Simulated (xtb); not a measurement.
The xtb input:
```
$ xtb mol.xyz --gfn 2 --chrg 1 --opt vtight --json

# file mol.xyz
4

Cl    -1.43354696    -0.65021642     0.09582278
C      0.02255340     0.11558718     0.00496172
Cl     1.46427279    -0.61336016    -0.02828305
H      0.03850941     1.18872140    -0.00925403
```

Q: What HOMO-LUMO gap does xtb with GFN2-xTB give?

A: 2.53 eV

Q: Estimate the total energy at the end of the optimisation that GFN2-xTB returns for this input.

A: -11.2052 Eh
